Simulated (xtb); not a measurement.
Here is a job for xtb.
```
$ xtb mol.xyz --gfn 2 --chrg 1 --uhf 1 --grad --json

# file mol.xyz
2

N     -0.00000000    -0.00000000    -0.53416778
N      0.00000000     0.00000000     0.53416778
```

Task: What does this run give for the total energy, partial charges in atom order?

Result: 
The total energy is -5.1035 Eh. The partial charges in atom order is N1 0.50, N2 0.50.
